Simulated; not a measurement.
`CCB(C)O` and `CCB(N)O` differ in one atom or group.

PBE0-D4/def2-TZVP geometries, multiplicity 1. Each molecule was computed in one conformer, which needn't be the lowest.

```tsv
property	`CCB(C)O`
HOMO–LUMO gap (PBE0/def2-TZVPP) / eV	8.83
HOMO–LUMO gap (ωB97M-V/def2-TZVPP) / eV	12.44
size of the dipole moment (ωB97M-V/def2-TZVPP) / D	1.50
HOMO energy (PBE0/def2-TZVPP) / eV	-8.13
HOMO–LUMO gap (B3LYP/def2-TZVPP) / eV	8.30
HOMO energy (ωB97M-V/def2-TZVPP) / eV	-10.44
```

Problem. Give the same properties after the change, and the shifts. (Estimate.)

Solution. The program gave:
```
                                          property  `CCB(N)O`  shift
              HOMO–LUMO gap (PBE0/def2-TZVPP) / eV       8.40  -0.43
           HOMO–LUMO gap (ωB97M-V/def2-TZVPP) / eV      12.13  -0.31
size of the dipole moment (ωB97M-V/def2-TZVPP) / D       2.54   1.04
                HOMO energy (PBE0/def2-TZVPP) / eV      -7.76   0.37
             HOMO–LUMO gap (B3LYP/def2-TZVPP) / eV       7.79  -0.51
             HOMO energy (ωB97M-V/def2-TZVPP) / eV     -10.17   0.27
```

With PBE0 the HOMO rises by 0.37 eV and the LUMO falls by 0.06 eV, so the gap narrows by about 0.43 eV. PBE moves the HOMO by 0.42 eV and ωB97M-V by 0.27 eV. The zero-point energy changes by -24.4 kJ/mol with -3 modes. Dipoles are sizes alone; their direction can turn.

B3LYP here is the variant with VWN-RPA as its local correlation; programs differ in this.

Positive LUMOs are unbound, so they and the gaps depend on the basis.

Wall times of runs on species here (13 to 14 atoms): PBE0-D4/def2-TZVPP single point (2 runs), 1.6 to 3 s each; B97M-V/def2-TZVPP single point (2 runs), 3.6 to 9.5 s each; wB97M-V/def2-TZVPP single point (2 runs), 5.5 to 12 s each; PBE0-D4/def2-TZVP relaxation (2 runs), 24 to 35 s each; PBE0-D4/def2-TZVP vibrational analysis (2 runs), 97 s to 3.1 min each. They ran on 4 threads of Arm Neoverse V2 (where recorded). Some hosts were shared, so the times are rough. The program was a development build.
